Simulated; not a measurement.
Reactions of AlH₈NOSi₂, SMILES `[NH2][AlH][O][SiH2][SiH3]`.

Program: an electronic-structure code. Geometries: PBE0-D4/def2-TZVP. ΔE: electronic, gas phase. CCSD(T)/CBS adds triple-zeta CCSD(T) − MP2 to the extrapolated MP2 energy (def2 sets, frozen cores). This one scheme is used for every species. DFT in def2-TZVPP. B3LYP here is the variant with VWN-RPA as its local correlation; programs differ in this. Elements past krypton have def2 core potentials. For I, Se outer-core shells are correlated without core-valence functions, which leaves a few kJ/mol of doubt a bond. Scalar relativity is left out up to krypton. Each species was taken in one conformer, which may not be the lowest.

```csv
reaction,ωB97M-V (kJ/mol),B3LYP-D4 (kJ/mol),CCSD(T)/CBS(def2) (kJ/mol)
`[NH2][AlH][O][SiH2][SiH3]` + H–F → `F[SiH2][SiH3]` + `[NH2][AlH][OH]`,-18,-14,-13
`[NH2][AlH][O][SiH2][SiH3]` + H₂Se → `[NH2][AlH][SeH]` + `O[SiH2][SiH3]`,43,49,41
`[NH2][AlH][O][SiH2][SiH3]` + CH₄ → `[CH3][AlH][O][SiH2][SiH3]` + NH₃,98,102,100
`[NH2][AlH][O][SiH2][SiH3]` + HI → `[SiH3][SiH2]I` + `[NH2][AlH][OH]`,18,24,13
`[NH2][AlH][O][SiH2][SiH3]` + CH₃OH → `CO[SiH2][SiH3]` + `[NH2][AlH][OH]`,22,24,23
`[NH2][AlH][O][SiH2][SiH3]` + `C=N` → `C=[N][AlH][NH2]` + `O[SiH2][SiH3]`,96,96,99
`[NH2][AlH][O][SiH2][SiH3]` + `O[SiH2]O` → `O[SiH2]O[SiH2][SiH3]` + `[NH2][AlH][OH]`,9,9,8
`[NH2][AlH][O][SiH2][SiH3]` + `C1CC1` → `[NH2][AlH][CH]1CC1` + `O[SiH2][SiH3]`,163,168,164
```

Largest T1 diagnostic: 0.013, for `C=[N][AlH][NH2]`.

Wall-clock times of runs on species here (2 to 14 atoms): PBE0-D4/def2-TZVPP single point (20 runs), 0.15 to 6 s each; B97M-V/def2-TZVPP single point (16 runs), 0.45 to 14 s each; PBE0-D4/def2-TZVP relaxation (20 runs), 0.76 s to 2.1 min each; PBE0-D4/def2-TZVP vibrational analysis (16 runs), 1.2 s to 2.9 min each. They ran on 2 to 4 threads of various AMD EPYC, Arm Neoverse and Intel Xeon processors (where recorded). Some hosts were shared, and the program was a development build.
